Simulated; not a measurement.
Ag(IH)(OH) (C3H5AgN2O), relaxed as a singlet with RKS r2SCAN-D4/def2-SVP, starting from the GFN2-xTB geometry. Force threshold 0.02 eV/Å.

In the def2 sets Ag takes a core potential; there is no spin–orbit coupling. The relaxation made no stability test and no search for a lower SCF solution. No other spin state of charge 0 was run.

Start:

```xyz
12

Ag    1.3297   -0.8195    1.6517
C     0.0761   -0.0974    0.1196
C    -0.8503    1.3422   -1.3436
C    -1.4421    0.1398   -1.5264
N     0.0656    1.1710   -0.3407
N    -0.8624   -0.7148   -0.6270
O     2.6114   -1.2409    3.1052
H     0.6661    1.8943    0.0201
H    -1.0048    2.2800   -1.8346
H    -2.2087   -0.1664   -2.2068
H    -1.0984   -1.6879   -0.5255
H     2.7177   -2.1004    3.5082
```

```json
{"step": "1", "energy (eV)": "-12208.9545", "largest force component (eV/Å)": "1.959", "SCF passes": "21"}
{"step": "2", "energy (eV)": "-12209.0725", "largest force component (eV/Å)": "0.748", "SCF passes": "22"}
{"step": "3", "energy (eV)": "-12209.0960", "largest force component (eV/Å)": "0.454", "SCF passes": "21"}
{"step": "4", "energy (eV)": "-12209.1023", "largest force component (eV/Å)": "0.148", "SCF passes": "21"}
{"step": "5", "energy (eV)": "-12209.1039", "largest force component (eV/Å)": "0.056", "SCF passes": "21"}
{"step": "6", "energy (eV)": "-12209.1042", "largest force component (eV/Å)": "0.050", "SCF passes": "21"}
{"step": "7", "energy (eV)": "-12209.1044", "largest force component (eV/Å)": "0.005", "SCF passes": "22"}
```

Force components are those of the run's own axes.

End:

```xyz
12

Ag    1.3563   -0.7165    1.6390
C     0.1568   -0.0311    0.1715
C    -0.8643    1.3338   -1.3524
C    -1.4168    0.0942   -1.4826
N     0.0802    1.2244   -0.3475
N    -0.7796   -0.7048   -0.5501
O     2.5786   -1.2713    3.0830
H     0.6666    1.9803   -0.0129
H    -1.0630    2.2620   -1.8814
H    -2.1935   -0.2736   -2.1477
H    -0.9674   -1.6887   -0.3970
H     2.4461   -2.2087    3.2781
```

By distances, no bond broke or formed. The bond that changes most is Ag1–C2, from 2.11 to 2.02 Å (atoms count from 1).

No frequencies were taken in this run, so the end may be a saddle point.

Run time 16 s (4 threads of Arm Neoverse V2 on a shared host).
